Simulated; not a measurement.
Consider the ligand exchange at the Si–S bond: `CCBS[SiH3]` + `[SiH3]C1=CN1` → `[SiH3]C1=CN1[SiH3]` + `CCBS`.

Computed with an electronic-structure code on PBE0-D4/def2-TZVP structures; ΔE is electronic, products minus reactants. CCSD(T)/CBS adds triple-zeta CCSD(T) − MP2 to the extrapolated MP2 energy (def2 sets, frozen cores). This one scheme is used for every species. Functionals use def2-TZVPP. B3LYP here is the variant with VWN-RPA as its local correlation; programs differ in this. One conformer a species, not always the lowest.

```tsv
level	ΔE (kcal/mol)	difference from CCSD(T)/CBS
PBE-D4	6.4	0.3
r2SCAN-D4	5.9	-0.2
PBE0-D4	7.2	1.1
B3LYP-D4	4.5	-1.6
ωB97X-V	6.5	0.4
ωB97M-V	6.0	-0.1
B2PLYP	4.9	-1.2
PBE	6.7	0.6
r2SCAN	6.0	-0.1
PBE0	7.5	1.4
B3LYP	4.9	-1.2
HF/def2-TZVPP	5.8	-0.3
MP2/def2-TZVPP	5.5	-0.6
SCS-MP2/def2-TZVPP	5.3	-0.8
CCSD/def2-TZVPP	5.9	-0.2
CCSD(T)/def2-TZVPP	5.7	-0.4
HF/def2-QZVPP	5.6	-0.5
MP2/def2-QZVPP	5.7	-0.4
SCS-MP2/def2-QZVPP	5.5	-0.6
HF/CBS(def2)	5.6	-0.5
MP2/CBS(def2)	6.0	-0.1
CCSD/CBS(def2)	6.4	0.3
CCSD(T)/CBS	6.1	0
```

Largest T1 diagnostic among the species: 0.014.

From PBE to PBE0 (25 % exact exchange), in def2-TZVPP and without D4, ΔE moves by +0.8 kcal/mol.

CCSD(T)/CBS has its own doubt, a few kJ/mol and more with outer-core shells, so smaller differences from it don't rank the levels.

Wall-clock times of runs on species here (9 to 14 atoms): PBE-D4/def2-TZVPP single point (4 runs), 2.9 to 3.7 s each; PBE0-D4/def2-TZVP vibrational analysis (3 runs), 2.1 to 4.3 min each. They ran on 2 to 4 threads of Arm Neoverse V1 or Arm Neoverse V2 (where recorded). Some hosts were shared, and the program was a development build.
